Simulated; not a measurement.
## Isomers

Structures of C₂H₅BN (charge +1), singlet, relaxed at PBE0-D4/def2-TZVP (vibrations not checked; lower isomers may exist, and structures with a doubtful reference or unclear bonds are left out). Basis: def2-TZVPP; cores frozen in the correlated methods. B3LYP uses VWN-RPA correlation.

Question: Rank them by CCSD(T) energy, lowest first, and give each one's height above the lowest. Links in brackets join atoms within 1.22 times the sum of their covalent radii (1.1 for two metals). (Judge from chemistry; the value comes from the calculation.)
A.
C₂H₅BN ([CH][N][BH][CH3]), total charge +1
```
9
angstrom
B 0.3231 0.3338 0.5538
C 0.0300 1.2122 -0.6497
N -0.0976 -1.1183 0.5125
C -0.4122 -2.2114 0.5032
H -0.1927 2.2384 -0.3441
H -0.7085 0.8454 -1.3612
H 0.9971 1.2924 -1.1818
H 0.8937 0.5948 1.5598
H -0.7107 -3.2488 0.4946
```
B.
C₂H₅BN ([BH2][C][C][NH3]), total charge +1
```
9
angstrom
B -0.5165 1.9120 -1.1862
C -0.1752 0.6443 -0.4017
C 0.0918 -0.3525 0.2143
N 0.4048 -1.5102 0.9327
H -0.5973 1.8383 -2.3681
H -0.6860 2.9198 -0.5826
H 0.3510 -2.3552 0.3468
H 1.3601 -1.4572 1.3138
H -0.2327 -1.6392 1.7311
```
C.
C₂H₅BN ([BH][CH][CH][NH2]), total charge +1
```
9
angstrom
B -1.2738 1.4250 -1.0653
C 0.0676 1.2190 -0.7084
C 0.7731 0.2669 0.0313
N 0.2903 -0.7809 0.6384
H -2.3687 1.6710 -1.4078
H 1.8482 0.3896 0.1276
H 0.9017 -1.4030 1.1465
H 0.6803 2.0234 -1.1340
H -0.6911 -1.0186 0.6332
```
D.
C₂H₅BN ([BH2][CH2][N][CH]), total charge +1
```
9
angstrom
B -0.4013 1.3294 -0.5813
C 0.5439 0.3481 0.2249
N 0.0832 -0.9926 0.3082
C -0.3182 -2.0519 0.3522
H -0.0183 2.4498 -0.6524
H -1.4133 0.9431 -1.0677
H 1.5414 0.3227 -0.2316
H 0.6793 0.7111 1.2515
H -0.6967 -3.0598 0.3961
```

Answer: Computed: A (0.000 eV), C (0.672 eV), D (1.322 eV), B (2.075 eV). Heights count from the lowest.

Question: Do PBE-D4, r2SCAN-D4, PBE0-D4, B3LYP-D4, wB97M-V, HF, MP2 give the same order? (Judge from chemistry; the calculation decides.)

Answer: Computed: All do.

T1 diagnostic: at most 0.017.

For scale, one of the runs: CCSD(T)/def2-TZVPP, 194 basis functions, launched by `dft run in.yaml --threads 2 --pin off --events-out ev --progress --plain --max-ram 4352MiB`. Time: 50 s of wall clock on 2 CPU threads of an Arm Neoverse V2; the host was shared. Peak host memory: 2.3 GiB.
